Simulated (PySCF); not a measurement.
**17O chemical shifts**

Theoretical values (PySCF 2.14.0 with density-fitted response routines): GIAO PBE0/pcSseg-1 shieldings, geometry from GFN2-xTB. One conformer, rapidly exchanging positions averaged, no solvent, no relativistic terms.

Shieldings were converted by a linear fit to measured shifts: 17O: δ = 266.70 − 0.911σ (rms 10.7 ppm, 155 shifts, 12.2 ppm with the 3 outliers that the fit left out vs liquid water, solution or neat liquid). A few per cent of atoms miss by over 2 rms, more outside the fitted compound classes.

Task: Give the 17O shifts of `O=C1OC[C@@H]1C(F)F`, `N[Si@H]([SiH3])O[SiH2][SiH3]`, `CC(C)O[C@H]1CC[SiH2]O1`, `O=C(O)c1coc([SiH3])c1`, `O[Si]1(O)SCCS1`, `O=C[C@H]1CC(=O)[SiH2]C1=O`.

Result: 
```json
{"compound": "[O:1]=[C:2]1[O:3][CH2:4][C@@H:5]1[CH:6]([F:7])[F:8]", "environment": "O1: ester carbonyl oxygen", "δ (ppm)": "356.1"}
{"compound": "[O:1]=[C:2]1[O:3][CH2:4][C@@H:5]1[CH:6]([F:7])[F:8]", "environment": "O3: ester alkoxy oxygen", "δ (ppm)": "220.6"}
{"compound": "N[Si@H]([SiH3])O[SiH2][SiH3]", "environment": "oxygen bonded to 2 Si", "δ (ppm)": "-16.9"}
{"compound": "[CH3:1][CH:2]([CH3:3])[O:4][C@H:5]1[CH2:6][CH2:7][SiH2:8][O:9]1", "environment": "O4: ether oxygen", "δ (ppm)": "75.7"}
{"compound": "[CH3:1][CH:2]([CH3:3])[O:4][C@H:5]1[CH2:6][CH2:7][SiH2:8][O:9]1", "environment": "O9: oxygen bonded to C, Si, in a 5-membered ring", "δ (ppm)": "35.5"}
{"compound": "[O:1]=[C:2]([OH:3])[c:4]1[cH:5][o:6][c:7]([SiH3:8])[cH:9]1", "environment": "O1: carbonyl oxygen", "δ (ppm)": "348.7"}
{"compound": "[O:1]=[C:2]([OH:3])[c:4]1[cH:5][o:6][c:7]([SiH3:8])[cH:9]1", "environment": "O6: aromatic ring oxygen", "δ (ppm)": "257.9"}
{"compound": "[O:1]=[C:2]([OH:3])[c:4]1[cH:5][o:6][c:7]([SiH3:8])[cH:9]1", "environment": "O3: acid hydroxyl oxygen", "δ (ppm)": "145.3"}
{"compound": "O[Si]1(O)SCCS1", "environment": "oxygen bonded to Si, H (×2)", "δ (ppm)": "20.1"}
{"compound": "[O:1]=[CH:2][C@H:3]1[CH2:4][C:5](=[O:6])[SiH2:7][C:8]1=[O:9]", "environment": "O6: carbonyl oxygen", "δ (ppm)": "715.2"}
{"compound": "[O:1]=[CH:2][C@H:3]1[CH2:4][C:5](=[O:6])[SiH2:7][C:8]1=[O:9]", "environment": "O9: carbonyl oxygen", "δ (ppm)": "710.7"}
{"compound": "[O:1]=[CH:2][C@H:3]1[CH2:4][C:5](=[O:6])[SiH2:7][C:8]1=[O:9]", "environment": "O1: aldehyde oxygen", "δ (ppm)": "598.8"}
```

In solution the two oxygens of a carboxylic acid give one averaged line by proton exchange, and hydrogen bonding shields acid and N–H amide carbonyl oxygens by tens of ppm; neither is in these numbers.

Cost: 6 timed runs behind this (PBE0/pcSseg-1 NMR shielding; inputs of 12 to 23 atoms) took 18 to 70 s of wall time each (median 50 s), on one thread of various Arm Neoverse and Intel Xeon processors. The hosts were shared, so the times are rough.
